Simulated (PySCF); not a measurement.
## Rn²⁺ (radon, charge +2) across methods

[Xe] 4f14 5d10 6s2 6p4, high-spin 3P determinant. All numbers are calculated (PySCF 2.14, scalar relativity through the core potential, in aug-cc-pVDZ-PP with ECP60MDF).

```csv
method,E (hartree),mean ε 6s β (eV),mean ε 6p α (eV),mean ε 6p β (eV),Σ⟨r²⟩ (bohr²),⟨S²⟩
revPBE,-287.6070,-39.464,-25.662,-24.000,49.79,2.001
r2SCAN,-287.6515,-39.768,-26.182,-24.320,49.78,2.002
CAM-B3LYP,-287.5177,-42.766,-28.377,-26.762,49.93,2.001
PBE,-287.5459,-39.584,-25.694,-24.058,49.84,2.001
UHF,-286.44479,-44.252,-30.357,-27.968,50.26,2.005
LDA,-287.1773,-40.070,-25.814,-24.285,49.88,2.000
LC-wPBE,-287.5800,-44.214,-29.891,-28.145,49.66,2.002
PBE0,-287.5388,-41.094,-27.093,-25.309,49.81,2.001
```

Task: Estimate the same row for r2SCAN0.

Result: E (hartree) = -287.6020; mean ε 6s β (eV) = -41.243; mean ε 6p α (eV) = -27.435; mean ε 6p β (eV) = -25.491; Σ⟨r²⟩ (bohr²) = 49.79; ⟨S²⟩ = 2.003.

Energies and moments cover only the electrons outside the core potential. Spin-orbit coupling is strong in this species (close to jj coupling), so the high-spin LS determinant is a model state, not a physical level.
